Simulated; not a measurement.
Reactions of `N[CH2][Zn][SiH3]`.

Isolated molecules relaxed with PBE0-D4/def2-TZVP; ΔE leaves out vibrations. CCSD(T)/CBS adds triple-zeta CCSD(T) − MP2 to the extrapolated MP2 energy (def2 sets, frozen cores). This one scheme is used for every species. Functionals use def2-TZVPP. For Ga, Ge, Se outer-core shells are correlated without core-valence functions, which leaves a few kJ/mol of doubt a bond. Scalar relativity is left out up to krypton. Each species was taken in one conformer, which may not be the lowest.

```csv
reaction,CCSD/CBS(def2) (kcal/mol),ωB97M-V (kcal/mol),CCSD(T)/CBS(def2) (kcal/mol)
`N[CH2][Zn][SiH3]` + H₂ → `N[CH2][ZnH]` + SiH₄,-1.6,-1.5,-0.3
`N[CH2][Zn][SiH3]` → `C[SiH2][Zn][NH2]`,-34.7,-33.6,-34.6
`N[CH2][Zn][SiH3]` + `B[S][GeH3]` → `[BH2][Zn][SiH3]` + `NC[S][GeH3]`,27.4,27.7,28.2
`N[CH2][Zn][SiH3]` + H₂O → `[OH][Zn][SiH3]` + CH₃NH₂,-24.1,-22.9,-23.3
`N[CH2][Zn][SiH3]` + `[NH2][GaH][SiH3]` → `[SiH3][NH][GaH][SiH3]` + `N[CH2][ZnH]`,-9.0,-9.0,-8.6
`N[CH2][Zn][SiH3]` → `N[CH2][ZnH]` + `[SiH2]`,59.6,59.0,60.9
`N[CH2][Zn][SiH3]` + `NCN` → `NCN[SiH3]` + `N[CH2][ZnH]`,-6.7,-7.1,-6.2
`N[CH2][Zn][SiH3]` + `SC1CO1` → `[SiH3]SC1CO1` + `N[CH2][ZnH]`,-9.5,-10.0,-9.5
`N[CH2][Zn][SiH3]` + `[GeH3][SeH]` → `[SiH3][Se][GeH3]` + `N[CH2][ZnH]`,-11.9,-11.7,-11.9
`N[CH2][Zn][SiH3]` + H–F → `N[CH2][Zn][F]` + SiH₄,-18.8,-18.0,-17.9
```

Largest T1 diagnostic: 0.016, for `[OH][Zn][SiH3]`.

Wall-clock times of runs on species here (2 to 12 atoms): PBE0-D4/def2-TZVPP single point (22 runs), 0.05 to 7.5 s each; PBE0-D4/def2-TZVP vibrational analysis (18 runs), 0.15 s to 4.9 min each. They ran on 2 to 4 threads of various AMD EPYC, Arm Neoverse and Intel Xeon processors (where recorded). Some hosts were shared with other jobs. The program was a development build.
